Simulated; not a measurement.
CH5BClFSSi, SMILES `BCS[SiH](F)Cl`, one more setting.

```yaml
crystal:
  periodic: [false, false, false]
  atoms:
    - {symbol: B, position_ang: [0.301551, -1.501322, -0.020782]}
    - {symbol: C, position_ang: [1.139690, -0.471738, 0.867262]}
    - {symbol: S, position_ang: [0.977079, 0.368122, -0.768702]}
    - {symbol: Si, position_ang: [-0.925389, 1.265121, -0.630001]}
    - {symbol: F, position_ang: [-0.797008, 2.622487, -1.376631]}
    - {symbol: Cl, position_ang: [-1.449367, 1.626367, 1.292965]}
    - {symbol: H, position_ang: [0.709044, -2.349699, -0.611390]}
    - {symbol: H, position_ang: [-0.992500, -1.317448, 0.202256]}
    - {symbol: H, position_ang: [0.848915, 0.105987, 1.652152]}
    - {symbol: H, position_ang: [2.272182, -0.769285, 0.906162]}
    - {symbol: H, position_ang: [-2.054106, 0.479740, -1.306425]}
basis:
  gaussian: {orbitals: cc-pVTZ}
hamiltonian: {xc: {name: r2SCAN0}, pseudopotentials: {relativity: scalar}}
accuracy: high
output: {forces: true}
```

```sh
$ dft run in.yaml --threads 4 --pin off --events-out ev --progress --plain --max-ram 10444MiB
```

Output, abridged:

```
Functional definition: r2SCAN0
4618 factors; integrals over basis functions are off by at most 3.9e-9 eV
mean field evaluation 1: about -35819.4476 eV, gradient 5.2e1 eV
mean field evaluation 2: about -35814.8489 eV, gradient 6.8e1 eV
mean field evaluation 4: about -35825.2419 eV, gradient 2.0e0 eV
mean field evaluation 8: about -35825.4990 eV, gradient 5.7e-1 eV
mean field evaluation 16: about -35825.4998 eV, gradient 1.6e-4 eV
mean field -35825.49979430 eV, -1316.5628340447 hartree, gradient 3.1e-8 eV, S^2 0.000000; 0 other end points of the search recorded, 0 dependent functions left out
reference -35825.49979503 eV, -1316.5628340712 hartree; 36, 36 occupied and 226, 226 virtual orbitals, 4618 factors
Total energy: -35825.49979503 eV, -1316.5628340712 hartree
Relativity: scalar
Atom 0 at     0.301551    -1.501322    -0.020782 Å, force    -3.015765     3.276545     2.653315 eV/Å
Atom 1 at     1.139690    -0.471738     0.867262 Å, force     3.403604    -3.482859    -2.870246 eV/Å
Atom 2 at     0.977079     0.368122    -0.768702 Å, force     0.443110    -0.113460    -0.107325 eV/Å
Atom 3 at    -0.925389     1.265121    -0.630001 Å, force    -1.619224    -1.599051    -0.097997 eV/Å
Atom 4 at    -0.797008     2.622487    -1.376631 Å, force     0.158453     1.116694    -0.576763 eV/Å
Atom 5 at    -1.449367     1.626367     1.292965 Å, force    -0.004385     0.071787     0.181875 eV/Å
Atom 6 at     0.709044    -2.349699    -0.611390 Å, force     0.913962    -1.588476    -1.068800 eV/Å
Atom 7 at    -0.992500    -1.317448     0.202256 Å, force     1.967883    -0.534733    -0.637999 eV/Å
Atom 8 at     0.848915     0.105987     1.652152 Å, force    -0.987994     1.361600     1.918629 eV/Å
Atom 9 at     2.272182    -0.769285     0.906162 Å, force    -2.165585     0.881035     0.129348 eV/Å
Atom 10 at    -2.054106     0.479740    -1.306425 Å, force     0.905941     0.610920     0.475964 eV/Å
Dipole moment:     0.188013    -0.014423     0.091720 e Å
```

Hardware: 4 threads of an Arm Neoverse V1 on a shared host. Wall time 43 s, peak host memory 2.3 GiB.
